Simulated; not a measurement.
Values are calculated unless marked as measured or tabulated.
All-electron atom: Hs IV in [Rn] 5f13 6d4 7s2 (not the ground configuration).

Level of theory: scalar-relativistic Kohn-Sham, PBEsol, spin-polarised, spherical densities, finite nucleus; open shells are filled with parallel spins first (spin-orbit coupling, left out, can overturn this in heavy ions); Fermi nuclear charge, rms radius 5.97 fm (estimated from 0.836 A^(1/3) + 0.57 fm) (a radial shooting solver on a logarithmic mesh with Libxc functionals).

Energy parts (eV):
total: -1156809.92
kinetic: 1485518.55
electron-nucleus: -3038180.92
Hartree: 412869.42
exchange-correlation: -17016.97

Orbitals (lengths in bohr, moments of r in powers of bohr; r(max) is where P^2 peaks):
orbital,occ.,eigenvalue (eV),<r^2>,<r^4>,r(max)
1s down,1,-174113.4,0.0001599,7.850e-08,0.005806
1s up,1,-174113.4,0.0001599,7.850e-08,0.005806
2s up,1,-34849.45,0.002336,9.802e-06,0.03684
2s down,1,-34849.30,0.002336,9.802e-06,0.03684
2p up,3,-26867.84,0.002341,0.00001108,0.03347
2p down,3,-26867.69,0.002341,0.00001108,0.03347
3s up,1,-9270.526,0.01512,0.0003469,0.1060
3s down,1,-9270.239,0.01512,0.0003469,0.1060
3p up,3,-7128.478,0.01764,0.0004875,0.1133
3p down,3,-7128.166,0.01764,0.0004875,0.1133
3d up,5,-5722.641,0.01498,0.0003891,0.09360
3d down,5,-5722.333,0.01498,0.0003891,0.09360
4s up,1,-2617.637,0.06774,0.006536,0.2348
4s down,1,-2617.361,0.06774,0.006535,0.2348
4p up,3,-1923.172,0.08400,0.01019,0.2598
4p down,3,-1922.928,0.08399,0.01019,0.2598
4d up,5,-1387.782,0.09057,0.01241,0.2624
4d down,5,-1387.500,0.09056,0.01241,0.2624
4f up,7,-875.4107,0.08286,0.01162,0.2219
4f down,7,-875.0595,0.08284,0.01161,0.2219
5s up,1,-681.0776,0.2653,0.09763,0.4705
5s down,1,-680.1774,0.2652,0.09756,0.4704
5p up,3,-452.1651,0.3510,0.1736,0.5344
5p down,3,-451.1645,0.3509,0.1734,0.5343
5d up,5,-260.5401,0.4565,0.3069,0.5896
5d down,5,-259.4829,0.4559,0.3057,0.5896
6s up,1,-144.3344,1.146,1.844,0.9479
6s down,1,-142.5709,1.136,1.810,0.9458
6p up,3,-84.9837,1.769,4.510,1.146
5f up,7,-84.2485,0.7262,0.9078,0.6662
5f down,6,-82.9316,0.7184,0.8832,0.6657
6p down,3,-82.4690,1.752,4.437,1.141
6d up,4,-38.4741,3.365,17.42,1.489
7s up,1,-36.1725,5.795,47.16,2.103
6d down,0,-35.5817,3.459,18.81,1.483
7s down,1,-33.9380,6.080,52.33,2.133

The highest occupied level is 7s down at -33.938 eV. The configuration is held as typed, so some empty levels lie below it. The spin density at the nucleus is -23.0 e/bohr^3 (1s -0.7, 2s -11.9, 3s -10.7, 4s 16.8, 5s -32.4, 6s -113.6, 7s 129.5).

Time and hardware: the calculation behind this took 0.48 s (wall time) on one thread (processor not recorded).
